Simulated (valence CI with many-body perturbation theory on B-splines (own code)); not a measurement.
**Lr LIV: E2, M1 decay**

Computed by configuration interaction combined with many-body perturbation theory (CI+MBPT): four valence electrons over a frozen Dirac-Fock core [Kr] 4d10, a basis of 7 s, 7 p, 7 d, 7 f, 4 g, 2 h functions for each j, with the one-electron correlation potential Σ1 (screened to all orders), the two-electron term Σ2, the three-electron term Σ3, Breit, model QED; selected single and double excitations, second order for the rest, scaled by the run's own slope (own B-spline code, finite nucleus).

The last digits are not significant, and no measured levels were compared; by estimate large intervals hold to a few tenths of a per cent, small ones and those within an open d or f shell to about a per cent. The list stops below the first excitations out of the core.

Lines 1 to 50 of 120 in falling wavelength, among levels below 295.52 eV, chosen from the decays that carry over 1 % of a level's rate. Wavelengths and rates use the calculated energies. Electric multipoles are in the length gauge, E1 and E2 with the static RPA response of the core. S is in atomic units (e²a₀⁴ for E2 and M2, e²a₀⁶ for E3), for M1 in squared Bohr magnetons. Weak lines are less certain than strong ones. Lines between different terms over intervals too small for the method are left out, as are lines whose strength nearly cancels.

Levels are named by their leading jj configuration (3d3/2^4 stands for four electrons in 3d with j = 3/2), which in mixed levels can hold well under half, so a name can repeat and another be missing. Letters in brackets count levels of one name in rising energy.

```
λ vac (Å)                      Upper                      Lower  Type   A (s⁻¹)  S (a.u.)
    19110        (4f5/2^3 4f7/2) J=8        (4f5/2^3 4f7/2) J=7    M1  1.10e+00  4.85e+00
    12600        (4f5/2^3 4f7/2) J=7    (4f5/2^3 4f7/2) J=6 [a]    M1  6.92e+00  7.70e+00
     3501    (4f5/2^3 4f7/2) J=5 [c]    (4f5/2^3 4f7/2) J=4 [c]    M1  2.12e+02  3.71e+00
     3219    (4f5/2^3 4f7/2) J=3 [c]    (4f5/2^3 4f7/2) J=4 [c]    M1  3.53e+02  3.06e+00
     2113    (4f5/2^3 4f7/2) J=6 [a]    (4f5/2^3 4f7/2) J=5 [a]    M1  2.07e+03  9.39e+00
     1972  (4f5/2^2 4f7/2^2) J=8 [b]  (4f5/2^2 4f7/2^2) J=7 [a]    M1  1.05e+03  5.07e+00
     1903              (4f5/2^4) J=2              (4f5/2^4) J=4    E2  3.86e-02  4.31e-03
     1860    (4f5/2^3 4f7/2) J=2 [c]    (4f5/2^3 4f7/2) J=1 [b]    M1  2.41e+03  2.88e+00
     1858    (4f5/2^3 4f7/2) J=5 [b]    (4f5/2^3 4f7/2) J=6 [a]    M1  3.86e+02  1.01e+00
     1552    (4f5/2^3 4f7/2) J=4 [b]    (4f5/2^3 4f7/2) J=3 [b]    M1  2.12e+03  2.64e+00
     1414    (4f5/2^3 4f7/2) J=5 [b]    (4f5/2^3 4f7/2) J=4 [a]    M1  2.02e+03  2.33e+00
     1332    (4f5/2^3 4f7/2) J=4 [b]    (4f5/2^3 4f7/2) J=3 [a]    M1  3.39e+02  2.68e-01
     1331    (4f5/2^3 4f7/2) J=5 [c]    (4f5/2^3 4f7/2) J=4 [b]    M1  2.49e+03  2.40e+00
     1288    (4f5/2^3 4f7/2) J=3 [c]    (4f5/2^3 4f7/2) J=4 [b]    M1  5.05e+02  2.80e-01
     1280    (4f5/2^3 4f7/2) J=4 [c]    (4f5/2^3 4f7/2) J=5 [b]    M1  1.51e+03  1.06e+00
     1215    (4f5/2^3 4f7/2) J=6 [b]    (4f5/2^3 4f7/2) J=5 [b]    M1  7.72e+02  6.66e-01
     1104  (4f5/2^2 4f7/2^2) J=6 [b]  (4f5/2^2 4f7/2^2) J=6 [a]    M1  2.12e+03  1.38e+00
    988.5    (4f5/2^3 4f7/2) J=5 [b]    (4f5/2^3 4f7/2) J=5 [a]    M1  1.65e+03  6.49e-01
    977.7    (4f5/2^3 4f7/2) J=4 [b]    (4f5/2^3 4f7/2) J=4 [a]    M1  3.59e+02  1.12e-01
    937.1    (4f5/2^3 4f7/2) J=5 [c]    (4f5/2^3 4f7/2) J=5 [b]    M1  1.09e+03  3.64e-01
    900.9    (4f5/2^3 4f7/2) J=4 [c]    (4f5/2^3 4f7/2) J=3 [b]    M1  1.50e+04  3.66e+00
    876.3              (4f5/2^4) J=0              (4f5/2^4) J=2    E2  8.28e+00  3.82e-03
    815.7  (4f5/2^2 4f7/2^2) J=5 [b]    (4f5/2^3 4f7/2) J=6 [b]    M1  2.32e+03  5.13e-01
    779.8    (4f5/2^3 4f7/2) J=6 [b]        (4f5/2^3 4f7/2) J=7    M1  1.52e+03  3.48e-01
    772.4    (4f5/2^3 4f7/2) J=3 [c]    (4f5/2^3 4f7/2) J=2 [b]    M1  1.41e+03  1.69e-01
    771.4    (4f5/2^3 4f7/2) J=2 [c]    (4f5/2^3 4f7/2) J=2 [b]    M1  4.35e+03  3.70e-01
    753.4    (4f5/2^3 4f7/2) J=4 [b]    (4f5/2^3 4f7/2) J=5 [a]    M1  6.71e+02  9.58e-02
    734.4    (4f5/2^3 4f7/2) J=6 [b]    (4f5/2^3 4f7/2) J=6 [a]    M1  2.73e+02  5.20e-02
    732.2  (4f5/2^2 4f7/2^2) J=4 [c]    (4f5/2^3 4f7/2) J=4 [c]    M1  1.33e+04  1.74e+00
    719.9  (4f5/2^2 4f7/2^2) J=3 [b]    (4f5/2^3 4f7/2) J=4 [c]    M1  4.95e+03  4.79e-01
    703.9    (4f5/2^3 4f7/2) J=3 [c]    (4f5/2^3 4f7/2) J=3 [b]    M1  3.89e+03  3.52e-01
    703.1    (4f5/2^3 4f7/2) J=2 [c]    (4f5/2^3 4f7/2) J=3 [b]    M1  3.49e+02  2.25e-02
    678.7  (4f5/2^2 4f7/2^2) J=0 [a]    (4f5/2^3 4f7/2) J=1 [b]    M1  1.12e+04  1.30e-01
    671.8    (4f5/2^3 4f7/2) J=4 [c]    (4f5/2^3 4f7/2) J=4 [a]    M1  4.86e+03  4.92e-01
    670.9    (4f5/2^3 4f7/2) J=3 [c]    (4f5/2^3 4f7/2) J=2 [a]    M1  4.81e+03  3.77e-01
    670.2    (4f5/2^3 4f7/2) J=2 [c]    (4f5/2^3 4f7/2) J=2 [a]    M1  2.35e+03  1.31e-01
    654.9    (4f5/2^3 4f7/2) J=3 [c]    (4f5/2^3 4f7/2) J=3 [a]    M1  4.31e+02  3.14e-02
    654.2    (4f5/2^3 4f7/2) J=2 [c]    (4f5/2^3 4f7/2) J=3 [a]    M1  1.79e+03  9.30e-02
    622.9    (4f5/2^3 4f7/2) J=5 [c]    (4f5/2^3 4f7/2) J=6 [a]    M1  1.06e+03  1.04e-01
    611.6  (4f5/2^2 4f7/2^2) J=5 [a]    (4f5/2^3 4f7/2) J=5 [b]    M1  3.92e+04  3.66e+00
    607.6  (4f5/2^2 4f7/2^2) J=4 [b]    (4f5/2^3 4f7/2) J=4 [b]    M1  1.44e+04  1.08e+00
    590.0  (4f5/2^2 4f7/2^2) J=6 [a]    (4f5/2^3 4f7/2) J=6 [a]    M1  3.75e+04  3.71e+00
    564.0    (4f5/2^3 4f7/2) J=1 [b]              (4f5/2^4) J=0    M1  1.41e+05  2.82e+00
    563.6    (4f5/2^3 4f7/2) J=5 [c]    (4f5/2^3 4f7/2) J=4 [a]    M1  3.34e+03  2.44e-01
    562.4    (4f5/2^3 4f7/2) J=1 [a]              (4f5/2^4) J=2    M1  1.09e+05  2.16e+00
    557.7    (4f5/2^3 4f7/2) J=4 [c]    (4f5/2^3 4f7/2) J=5 [a]    M1  3.66e+02  2.12e-02
    555.8    (4f5/2^3 4f7/2) J=3 [c]    (4f5/2^3 4f7/2) J=4 [a]    M1  5.13e+02  2.28e-02
    546.0  (4f5/2^2 4f7/2^2) J=4 [c]    (4f5/2^3 4f7/2) J=4 [b]    M1  9.14e+03  4.96e-01
    545.0    (4f5/2^3 4f7/2) J=6 [b]    (4f5/2^3 4f7/2) J=5 [a]    M1  2.31e+03  1.80e-01
    539.1  (4f5/2^2 4f7/2^2) J=3 [b]    (4f5/2^3 4f7/2) J=4 [b]    M1  3.35e+04  1.36e+00
```

The calculation behind this took 2.4 min (wall time) on one thread of Intel Xeon at 2.3 GHz. The host was shared with other jobs, which can slow a run.
